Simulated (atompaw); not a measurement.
# Scattering properties, PAW (atompaw) potential for Ni (Z = 28)

atompaw 4.2.0.5 input, output lines left out:

```
Ni 28
GGA-PBE loggrid 1500 logderivrange -10 5 376
4 4 3 0 0 0
4 0 1
4 1 0
3 2 9
0 0 0
c
c
v
v
c
v
v
v
2
1.60 1.55 1.35 0.85
n
n
y
0.9
n
custom polynom2 7 10 vanderbiltortho sinc
3 1 troulliermartins
1.10
1.60
1.05
1.30
1.60
1.10
```

The phase is arctan(r·u′/u) with u = r·R(r), unwrapped; energies in Ry, scanned from -10 to 5 Ry. A pole is an energy at which the radial function vanishes at the test radius. The pseudo phase is shifted by a multiple of π to meet the all-electron one at the reference energy, and phase errors are pseudo minus all-electron; the curves can meet again beyond the range given. Levels narrower than the energy grid can be missing from the lists of poles.

| channel | radius (bohr) | reference energy (Ry) | poles, all-electron | poles, pseudo | unbroken range about the reference energy with phases within 0.05 rad | phase error 1 Ry above the reference energy (rad) |
| --- | --- | --- | --- | --- | --- | --- |
| s | 1.60 | -0.32 | -7.29 | -7.29 | below 2.2 | -0.003 |
| p | 1.60 | -0.06 | -4.43 | -4.43 | below 2.1 | -0.003 |
| d | 1.60 | -0.35 | 0.49 | 0.49 | the whole range | +0.000 |

Phases in the s channel:

| E (Ry) | all-electron | pseudo |
| --- | --- | --- |
| -10.00 | 1.320 | 1.318 |
| -9.52 | 1.300 | 1.298 |
| -9.04 | 1.270 | 1.267 |
| -8.56 | 1.208 | 1.205 |
| -8.08 | 0.982 | 0.976 |
| -7.60 | -1.229 | -1.229 |
| -7.12 | -1.634 | -1.635 |
| -6.64 | -1.715 | -1.716 |
| -6.16 | -1.754 | -1.756 |
| -5.68 | -1.781 | -1.782 |
| -5.20 | -1.803 | -1.804 |
| -4.72 | -1.823 | -1.825 |
| -4.24 | -1.843 | -1.845 |
| -3.76 | -1.864 | -1.866 |
| -3.28 | -1.888 | -1.889 |
| -2.80 | -1.914 | -1.916 |
| -2.32 | -1.945 | -1.946 |
| -1.84 | -1.982 | -1.983 |
| -1.36 | -2.027 | -2.028 |
| -0.88 | -2.085 | -2.085 |
| -0.40 | -2.160 | -2.160 |
| 0.08 | -2.263 | -2.263 |
| 0.56 | -2.408 | -2.410 |
| 1.04 | -2.618 | -2.626 |
| 1.52 | -2.916 | -2.938 |
| 2.00 | -3.285 | -3.327 |
| 2.48 | -3.646 | -3.702 |
| 2.96 | -3.927 | -3.986 |
| 3.44 | -4.123 | -4.181 |
| 3.92 | -4.259 | -4.315 |
| 4.40 | -4.356 | -4.411 |
| 4.88 | -4.427 | -4.483 |

Timing: the atompaw run behind this took 1.2 s on one thread (processor not recorded).
